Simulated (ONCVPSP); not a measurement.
## Cu ONCV: all-electron and pseudo phase curves

ONCVPSP 4.0.1 input, shortened (lines: element, Z, core and valence counts, functional; n l f; lmax; l rc ep ncon nbas qcut; lloc lpopt rc5 dvloc0; l nproj debl; icmod fcfact rcfact), PBEsol, scalar-relativistic:

```
  Cu 29.00    3    4  -116133      upf
    1    0    2.00
    2    0    2.00
    2    1    6.00
    3    0    2.00
    3    1    6.00
    3    2   10.00
    4    0    1.00
    2
    0    1.05    0.00    4    8   10.30
    1    1.15    0.00    4    7   11.30
    2    1.40    0.00    4    9   12.20
    4    1    1.00    0.00
    0    2    0.90
    1    3    3.10
    2    3    1.00
    1    0.65    0.00
```

The phase is arctan(r·R′/R) of the radial function R(r), unwrapped; energies in Ha, scanned from -6 to 5 Ha. A pole is an energy at which the radial function vanishes at the test radius. The pseudo phase is shifted by a multiple of π to meet the all-electron one at the reference energy, and phase errors are pseudo minus all-electron; the curves can meet again beyond the range given. Levels narrower than the energy grid can be missing from the lists of poles.

| channel | radius (bohr) | reference energy (Ha) | poles, all-electron | poles, pseudo | unbroken range about the reference energy with phases within 0.05 rad | phase error 1 Ha above the reference energy (rad) |
| --- | --- | --- | --- | --- | --- | --- |
| s | 1.06 | -0.17 | -2.66 | -2.66 | the whole range | -0.000 |
| p | 1.16 | -2.65 | -1.57 | -1.57 | the whole range | -0.000 |
| d | 1.42 | -0.19 | 0.42 | 0.42 | the whole range | +0.000 |

Phases in the p channel:

```tsv
E (Ha)	all-electron	pseudo
-5.96	1.091	1.091
-5.68	1.052	1.052
-5.40	1.003	1.003
-5.12	0.939	0.939
-4.84	0.853	0.853
-4.56	0.730	0.730
-4.28	0.548	0.548
-4.00	0.271	0.271
-3.72	-0.119	-0.119
-3.44	-0.548	-0.548
-3.16	-0.894	-0.894
-2.88	-1.129	-1.129
-2.60	-1.286	-1.286
-2.32	-1.394	-1.394
-2.04	-1.474	-1.474
-1.76	-1.536	-1.536
-1.48	-1.587	-1.587
-1.20	-1.630	-1.630
-0.92	-1.667	-1.667
-0.64	-1.702	-1.702
-0.36	-1.734	-1.734
-0.08	-1.766	-1.766
0.20	-1.797	-1.797
0.48	-1.829	-1.829
0.76	-1.862	-1.862
1.04	-1.898	-1.898
1.32	-1.938	-1.938
1.60	-1.982	-1.982
1.88	-2.032	-2.032
2.16	-2.091	-2.091
2.44	-2.160	-2.160
2.72	-2.244	-2.244
3.00	-2.348	-2.348
3.28	-2.476	-2.476
3.56	-2.634	-2.634
3.84	-2.826	-2.825
4.12	-3.045	-3.045
4.40	-3.276	-3.276
4.68	-3.497	-3.497
4.96	-3.691	-3.690
```

Cost: the ONCVPSP run behind this took 4.1 s of wall time on one thread (processor not recorded).
